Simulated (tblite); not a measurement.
A geometry optimisation, step by step.

Species: C5H9AsFGa.
Atom-mapped SMILES: `[CH:1]#[C:2][Ga:3]([F:4])[AsH:5][CH:6]([CH3:7])[CH3:8]` (hydrogens: H9 on C1; H10 on As5; H11 on C6; H12, H13, H14 on C7; H15, H16, H17 on C8)

Computed with GFN2-xTB (tblite), gas phase: L-BFGS steps from a force-field or distance-geometry start until the largest atomic force falls under 0.01 eV/Å. 9 of its 190 geometries are shown.

Step 0: E = -640.5183 eV, largest atomic force 2.410 eV/Å
```
atom  x, y, z in Å  |  force x, y, z in eV/Å
C1      3.122    1.296    2.212   -0.329  -1.359  -1.270
C2      2.881    0.438    1.366    0.809   1.410   1.531
Ga3     2.552   -1.005    0.010   -1.351   0.821  -0.785
F4      2.512    0.006   -1.639    0.218  -0.581   0.696
As5     0.046   -1.819    0.282    1.018  -0.894   1.493
C6     -0.839   -0.275   -0.508    0.365   0.743  -2.263
C7     -2.228   -0.570   -1.065   -0.603   0.541  -0.267
C8     -0.910    0.914    0.441    0.532   0.685  -0.390
H9      3.309    2.034    2.951   -0.089  -0.090  -0.151
H10     0.269   -3.007   -0.682   -0.287   0.582  -0.515
H11    -0.264    0.091   -1.408   -0.209  -0.374   0.685
H12    -2.165   -0.940   -2.118   -0.266   0.060   0.981
H13    -2.751    0.424   -1.052    0.067  -1.064  -0.490
H14    -2.805   -1.234   -0.407    0.133  -0.014  -0.365
H15    -0.010    1.550    0.231   -0.789  -0.335   0.456
H16    -1.839    1.483    0.182    0.996  -0.195   0.654
H17    -0.886    0.627    1.493   -0.215   0.064  -0.001
```

Step 24: E = -641.6829 eV, largest atomic force 0.249 eV/Å
```
atom  x, y, z in Å  |  force x, y, z in eV/Å
C1      3.242    1.327    2.269   -0.007  -0.003  -0.007
C2      3.129    0.489    1.404   -0.043   0.008   0.026
Ga3     2.126   -0.656    0.122   -0.077  -0.066   0.108
F4      2.555   -0.291   -1.558    0.142   0.090  -0.183
As5     0.011   -1.865    0.258    0.005  -0.127  -0.038
C6     -0.888   -0.251   -0.560   -0.133   0.083  -0.055
C7     -2.282   -0.648   -1.054   -0.023   0.041  -0.005
C8     -0.866    0.907    0.440   -0.087  -0.048  -0.034
H9      3.429    2.047    3.018    0.080  -0.004   0.001
H10     0.294   -2.485   -1.096    0.082  -0.010   0.069
H11    -0.326    0.071   -1.439    0.113  -0.011  -0.127
H12    -2.185   -1.294   -1.931   -0.009  -0.042   0.168
H13    -2.853    0.226   -1.363    0.023   0.080   0.042
H14    -2.857   -1.179   -0.290    0.082   0.067   0.010
H15     0.128    1.378    0.417   -0.091  -0.059   0.126
H16    -1.598    1.674    0.193   -0.028  -0.027  -0.069
H17    -1.066    0.563    1.459   -0.030   0.028  -0.031
```

Step 47: E = -641.7831 eV, largest atomic force 0.067 eV/Å
```
atom  x, y, z in Å  |  force x, y, z in eV/Å
C1      3.372    1.345    2.308    0.014  -0.024  -0.018
C2      3.055    0.541    1.464    0.009   0.028   0.035
Ga3     2.131   -0.604    0.116   -0.001   0.015   0.020
F4      2.815   -0.261   -1.502    0.023   0.001  -0.004
As5     0.045   -1.878    0.148   -0.006   0.021  -0.004
C6     -0.918   -0.259   -0.618    0.045  -0.043  -0.006
C7     -2.335   -0.651   -1.020   -0.006   0.011   0.011
C8     -0.951    0.864    0.411   -0.033   0.012  -0.011
H9      3.704    2.030    3.041    0.010  -0.026  -0.025
H10     0.414   -2.409   -1.215    0.026  -0.042  -0.023
H11    -0.381    0.086   -1.512   -0.013  -0.017   0.055
H12    -2.330   -1.483   -1.726    0.022   0.042  -0.010
H13    -2.837    0.199   -1.482   -0.053  -0.031  -0.027
H14    -2.906   -0.953   -0.140    0.001  -0.006   0.002
H15     0.061    1.228    0.634   -0.066  -0.005  -0.008
H16    -1.540    1.701    0.039    0.003   0.059  -0.001
H17    -1.408    0.517    1.341    0.025   0.006   0.014
```

Step 71: E = -641.7984 eV, largest atomic force 0.072 eV/Å
```
atom  x, y, z in Å  |  force x, y, z in eV/Å
C1      3.585    1.300    2.330    0.047   0.042   0.034
C2      3.072    0.561    1.526    0.025  -0.015  -0.042
Ga3     2.136   -0.529    0.154   -0.064  -0.030  -0.007
F4      3.004   -0.322   -1.399   -0.021  -0.009   0.002
As5     0.042   -1.796    0.164    0.013   0.030  -0.035
C6     -0.982   -0.226   -0.628   -0.018   0.013   0.007
C7     -2.366   -0.708   -1.053   -0.018  -0.015   0.028
C8     -1.085    0.906    0.388   -0.008   0.009   0.020
H9      4.056    1.934    3.029    0.018   0.028   0.054
H10     0.448   -2.334   -1.188   -0.009  -0.032  -0.012
H11    -0.452    0.139   -1.516    0.033   0.002  -0.006
H12    -2.282   -1.516   -1.783   -0.016   0.060   0.000
H13    -2.944    0.106   -1.492    0.045  -0.032  -0.015
H14    -2.915   -1.087   -0.188    0.000   0.005   0.009
H15    -0.091    1.287    0.652    0.001  -0.017  -0.003
H16    -1.663    1.741   -0.010   -0.029  -0.047  -0.015
H17    -1.570    0.558    1.303    0.000   0.009  -0.018
```

Step 94: E = -641.8051 eV, largest atomic force 0.026 eV/Å
```
atom  x, y, z in Å  |  force x, y, z in eV/Å
C1      3.709    1.288    2.345    0.006  -0.008  -0.005
C2      3.160    0.595    1.523   -0.008  -0.002   0.008
Ga3     2.128   -0.484    0.201   -0.006   0.001   0.000
F4      2.977   -0.356   -1.372   -0.012   0.012  -0.004
As5     0.038   -1.763    0.191    0.002   0.007  -0.004
C6     -1.002   -0.222   -0.633   -0.008  -0.005  -0.004
C7     -2.373   -0.722   -1.079    0.003  -0.010   0.000
C8     -1.153    0.909    0.377   -0.010  -0.005   0.006
H9      4.213    1.885    3.055    0.004   0.001  -0.002
H10     0.485   -2.314   -1.144   -0.017  -0.007   0.002
H11    -0.460    0.150   -1.510    0.017   0.003  -0.008
H12    -2.276   -1.513   -1.825    0.015   0.000   0.010
H13    -2.953    0.092   -1.516    0.009  -0.011   0.001
H14    -2.926   -1.119   -0.226    0.002   0.008  -0.012
H15    -0.176    1.329    0.645    0.013   0.009  -0.001
H16    -1.766    1.712   -0.031   -0.001   0.012  -0.011
H17    -1.630    0.546    1.289   -0.009  -0.006   0.024
```

Step 118: E = -641.8303 eV, largest atomic force 0.167 eV/Å
```
atom  x, y, z in Å  |  force x, y, z in eV/Å
C1      4.125    1.099    2.279   -0.022  -0.110  -0.076
C2      3.367    0.544    1.518    0.074   0.051   0.141
Ga3     2.001   -0.298    0.350    0.013  -0.018  -0.071
F4      2.434    0.167   -1.329   -0.040   0.022  -0.007
As5    -0.039   -1.634    0.481   -0.022  -0.007   0.020
C6     -1.016   -0.203   -0.573   -0.033  -0.004  -0.018
C7     -2.254   -0.797   -1.239   -0.013   0.003   0.033
C8     -1.391    0.936    0.371    0.002  -0.023  -0.034
H9      4.827    1.552    2.922    0.013   0.058   0.026
H10     0.442   -2.357   -0.759    0.033   0.005  -0.003
H11    -0.351    0.169   -1.365   -0.027   0.029   0.055
H12    -1.988   -1.670   -1.837   -0.013   0.012   0.010
H13    -2.723   -0.065   -1.896   -0.003   0.028   0.005
H14    -2.987   -1.097   -0.487    0.030  -0.037   0.008
H15    -0.498    1.480    0.702   -0.019   0.002  -0.066
H16    -2.070    1.640   -0.112    0.084   0.002  -0.012
H17    -1.887    0.546    1.263   -0.057  -0.012  -0.011
```

Step 142: E = -641.8726 eV, largest atomic force 0.054 eV/Å
```
atom  x, y, z in Å  |  force x, y, z in eV/Å
C1      4.615    0.746    2.125    0.011  -0.011   0.007
C2      3.604    0.360    1.589   -0.009   0.020  -0.013
Ga3     1.936   -0.042    0.570   -0.007   0.024   0.005
F4      2.062    0.895   -0.958   -0.011   0.010   0.010
As5    -0.115   -1.374    0.756    0.042  -0.012  -0.005
C6     -1.076   -0.154   -0.540   -0.019   0.006   0.042
C7     -2.135   -0.933   -1.309   -0.014  -0.015  -0.015
C8     -1.708    0.993    0.238   -0.026   0.020   0.041
H9      5.505    1.059    2.601   -0.018  -0.020   0.003
H10     0.470   -2.255   -0.335   -0.002   0.004   0.001
H11    -0.356    0.255   -1.256    0.021  -0.004  -0.014
H12    -1.676   -1.761   -1.851   -0.052  -0.007  -0.007
H13    -2.636   -0.285   -2.028    0.013  -0.002  -0.007
H14    -2.891   -1.333   -0.629    0.038  -0.022  -0.004
H15    -0.944    1.584    0.754    0.006  -0.015  -0.052
H16    -2.260    1.654   -0.429    0.026  -0.003   0.020
H17    -2.402    0.604    0.989    0.001   0.027  -0.014
```

Step 165: E = -641.8882 eV, largest atomic force 0.069 eV/Å
```
atom  x, y, z in Å  |  force x, y, z in eV/Å
C1      4.664    0.590    2.099   -0.035  -0.035  -0.047
C2      3.605    0.419    1.545    0.024  -0.003   0.027
Ga3     1.864    0.146    0.613   -0.011   0.007   0.028
F4      1.790    1.353   -0.712    0.010   0.016  -0.008
As5    -0.079   -1.336    0.783   -0.007   0.004   0.010
C6     -1.071   -0.189   -0.553   -0.024   0.025  -0.048
C7     -2.141   -1.001   -1.277   -0.009   0.006  -0.015
C8     -1.690    1.007    0.160   -0.025  -0.031   0.028
H9      5.597    0.734    2.570    0.019   0.020   0.029
H10     0.573   -2.208   -0.279    0.000   0.004  -0.010
H11    -0.352    0.182   -1.294   -0.029  -0.002  -0.020
H12    -1.686   -1.815   -1.844   -0.004  -0.017   0.007
H13    -2.700   -0.371   -1.972    0.061  -0.010   0.031
H14    -2.849   -1.430   -0.565    0.013   0.008   0.015
H15    -0.924    1.597    0.674    0.036  -0.016  -0.037
H16    -2.186    1.657   -0.560   -0.036   0.000   0.044
H17    -2.423    0.677    0.901    0.016   0.023  -0.033
```

Step 189: E = -641.8974 eV, largest atomic force 0.010 eV/Å
```
atom  x, y, z in Å  |  force x, y, z in eV/Å
C1      4.655    0.545    2.133   -0.003  -0.009  -0.001
C2      3.592    0.424    1.573    0.004   0.004   0.002
Ga3     1.851    0.213    0.624    0.004   0.000  -0.001
F4      1.762    1.493   -0.630   -0.003  -0.002   0.000
As5    -0.042   -1.333    0.722    0.002  -0.002  -0.002
C6     -1.075   -0.199   -0.596   -0.004   0.006  -0.004
C7     -2.174   -1.027   -1.254    0.004   0.000   0.000
C8     -1.659    1.005    0.132    0.000   0.004   0.002
H9      5.584    0.655    2.622    0.000   0.005   0.001
H10     0.654   -2.154   -0.354   -0.004   0.003   0.000
H11    -0.390    0.160   -1.373   -0.001  -0.006   0.001
H12    -1.752   -1.888   -1.773    0.000  -0.003   0.001
H13    -2.723   -0.425   -1.977    0.002   0.001  -0.001
H14    -2.879   -1.389   -0.503   -0.002  -0.004   0.002
H15    -0.857    1.639    0.522    0.000   0.002   0.002
H16    -2.265    1.606   -0.545   -0.001   0.001   0.000
H17    -2.289    0.687    0.966    0.001  -0.002  -0.002
```

**Question.** Summarise the path.

**Answer.** The energy falls by 133.06 kJ/mol from step 0 to step 189; nine tenths of that is first reached at step 34. It rises by more than 0.2 meV at step 123. The largest force goes from 2.410 to 0.010 eV/Å. Among the bonds Ga3–As5 changes most, from 2.649 to 2.446 Å; the atoms move by 1.229 Å rms after alignment.

**Question.** Follow the three bonds and two angles with the largest change from start to end.

**Answer.** 
```json
{"step": "0", "E above end (kJ/mol)": "133.06", "largest force (eV/Å)": "2.410", "Ga3–As5 (Å)": "2.649", "Ga3–F4 (Å)": "1.935", "As5–C6 (Å)": "1.947", "C2–Ga3–As5 (°)": "107.8", "C6–As5–H10 (°)": "114.9"}
{"step": "8", "E above end (kJ/mol)": "42.72", "largest force (eV/Å)": "0.827", "Ga3–As5 (Å)": "2.380", "Ga3–F4 (Å)": "1.794", "As5–C6 (Å)": "2.070", "C2–Ga3–As5 (°)": "122.0", "C6–As5–H10 (°)": "98.1"}
{"step": "16", "E above end (kJ/mol)": "29.80", "largest force (eV/Å)": "0.476", "Ga3–As5 (Å)": "2.452", "Ga3–F4 (Å)": "1.782", "As5–C6 (Å)": "2.017", "C2–Ga3–As5 (°)": "126.5", "C6–As5–H10 (°)": "95.8"}
{"step": "25", "E above end (kJ/mol)": "19.97", "largest force (eV/Å)": "0.288", "Ga3–As5 (Å)": "2.441", "Ga3–F4 (Å)": "1.776", "As5–C6 (Å)": "2.018", "C2–Ga3–As5 (°)": "133.8", "C6–As5–H10 (°)": "92.9"}
{"step": "33", "E above end (kJ/mol)": "13.45", "largest force (eV/Å)": "0.200", "Ga3–As5 (Å)": "2.433", "Ga3–F4 (Å)": "1.793", "As5–C6 (Å)": "2.033", "C2–Ga3–As5 (°)": "133.4", "C6–As5–H10 (°)": "94.8"}
{"step": "41", "E above end (kJ/mol)": "11.83", "largest force (eV/Å)": "0.082", "Ga3–As5 (Å)": "2.426", "Ga3–F4 (Å)": "1.789", "As5–C6 (Å)": "2.035", "C2–Ga3–As5 (°)": "134.0", "C6–As5–H10 (°)": "93.8"}
{"step": "49", "E above end (kJ/mol)": "10.90", "largest force (eV/Å)": "0.064", "Ga3–As5 (Å)": "2.448", "Ga3–F4 (Å)": "1.791", "As5–C6 (Å)": "2.033", "C2–Ga3–As5 (°)": "132.9", "C6–As5–H10 (°)": "93.4"}
{"step": "58", "E above end (kJ/mol)": "10.55", "largest force (eV/Å)": "0.050", "Ga3–As5 (Å)": "2.450", "Ga3–F4 (Å)": "1.789", "As5–C6 (Å)": "2.036", "C2–Ga3–As5 (°)": "133.4", "C6–As5–H10 (°)": "94.4"}
{"step": "66", "E above end (kJ/mol)": "10.00", "largest force (eV/Å)": "0.071", "Ga3–As5 (Å)": "2.441", "Ga3–F4 (Å)": "1.789", "As5–C6 (Å)": "2.036", "C2–Ga3–As5 (°)": "132.9", "C6–As5–H10 (°)": "94.5"}
{"step": "74", "E above end (kJ/mol)": "9.35", "largest force (eV/Å)": "0.048", "Ga3–As5 (Å)": "2.442", "Ga3–F4 (Å)": "1.792", "As5–C6 (Å)": "2.032", "C2–Ga3–As5 (°)": "134.2", "C6–As5–H10 (°)": "93.3"}
{"step": "82", "E above end (kJ/mol)": "9.10", "largest force (eV/Å)": "0.028", "Ga3–As5 (Å)": "2.447", "Ga3–F4 (Å)": "1.792", "As5–C6 (Å)": "2.033", "C2–Ga3–As5 (°)": "135.5", "C6–As5–H10 (°)": "93.6"}
{"step": "90", "E above end (kJ/mol)": "8.96", "largest force (eV/Å)": "0.031", "Ga3–As5 (Å)": "2.449", "Ga3–F4 (Å)": "1.792", "As5–C6 (Å)": "2.034", "C2–Ga3–As5 (°)": "136.3", "C6–As5–H10 (°)": "94.0"}
{"step": "99", "E above end (kJ/mol)": "8.84", "largest force (eV/Å)": "0.032", "Ga3–As5 (Å)": "2.448", "Ga3–F4 (Å)": "1.792", "As5–C6 (Å)": "2.032", "C2–Ga3–As5 (°)": "136.5", "C6–As5–H10 (°)": "94.1"}
{"step": "107", "E above end (kJ/mol)": "8.14", "largest force (eV/Å)": "0.116", "Ga3–As5 (Å)": "2.453", "Ga3–F4 (Å)": "1.801", "As5–C6 (Å)": "2.032", "C2–Ga3–As5 (°)": "136.9", "C6–As5–H10 (°)": "94.4"}
{"step": "115", "E above end (kJ/mol)": "7.05", "largest force (eV/Å)": "0.109", "Ga3–As5 (Å)": "2.446", "Ga3–F4 (Å)": "1.790", "As5–C6 (Å)": "2.030", "C2–Ga3–As5 (°)": "139.0", "C6–As5–H10 (°)": "94.1"}
{"step": "123", "E above end (kJ/mol)": "5.60", "largest force (eV/Å)": "0.752", "Ga3–As5 (Å)": "2.460", "Ga3–F4 (Å)": "1.807", "As5–C6 (Å)": "2.033", "C2–Ga3–As5 (°)": "141.9", "C6–As5–H10 (°)": "92.6"}
{"step": "131", "E above end (kJ/mol)": "3.34", "largest force (eV/Å)": "0.073", "Ga3–As5 (Å)": "2.455", "Ga3–F4 (Å)": "1.795", "As5–C6 (Å)": "2.021", "C2–Ga3–As5 (°)": "140.3", "C6–As5–H10 (°)": "93.2"}
{"step": "140", "E above end (kJ/mol)": "2.56", "largest force (eV/Å)": "0.076", "Ga3–As5 (Å)": "2.452", "Ga3–F4 (Å)": "1.798", "As5–C6 (Å)": "2.022", "C2–Ga3–As5 (°)": "140.3", "C6–As5–H10 (°)": "94.2"}
{"step": "148", "E above end (kJ/mol)": "2.07", "largest force (eV/Å)": "0.044", "Ga3–As5 (Å)": "2.449", "Ga3–F4 (Å)": "1.798", "As5–C6 (Å)": "2.025", "C2–Ga3–As5 (°)": "140.1", "C6–As5–H10 (°)": "94.4"}
{"step": "156", "E above end (kJ/mol)": "1.67", "largest force (eV/Å)": "0.058", "Ga3–As5 (Å)": "2.452", "Ga3–F4 (Å)": "1.795", "As5–C6 (Å)": "2.021", "C2–Ga3–As5 (°)": "139.4", "C6–As5–H10 (°)": "94.6"}
{"step": "164", "E above end (kJ/mol)": "0.96", "largest force (eV/Å)": "0.080", "Ga3–As5 (Å)": "2.448", "Ga3–F4 (Å)": "1.794", "As5–C6 (Å)": "2.021", "C2–Ga3–As5 (°)": "138.2", "C6–As5–H10 (°)": "94.2"}
{"step": "173", "E above end (kJ/mol)": "0.46", "largest force (eV/Å)": "0.039", "Ga3–As5 (Å)": "2.449", "Ga3–F4 (Å)": "1.796", "As5–C6 (Å)": "2.021", "C2–Ga3–As5 (°)": "137.5", "C6–As5–H10 (°)": "94.4"}
{"step": "181", "E above end (kJ/mol)": "0.19", "largest force (eV/Å)": "0.068", "Ga3–As5 (Å)": "2.445", "Ga3–F4 (Å)": "1.797", "As5–C6 (Å)": "2.018", "C2–Ga3–As5 (°)": "136.9", "C6–As5–H10 (°)": "94.5"}
{"step": "189", "E above end (kJ/mol)": "0.00", "largest force (eV/Å)": "0.010", "Ga3–As5 (Å)": "2.446", "Ga3–F4 (Å)": "1.794", "As5–C6 (Å)": "2.023", "C2–Ga3–As5 (°)": "136.3", "C6–As5–H10 (°)": "94.3"}
```

The cost below is that of the whole relaxation. The run took 2.6 s wall on one thread of an Arm Neoverse N1, no GPU, on a shared host.
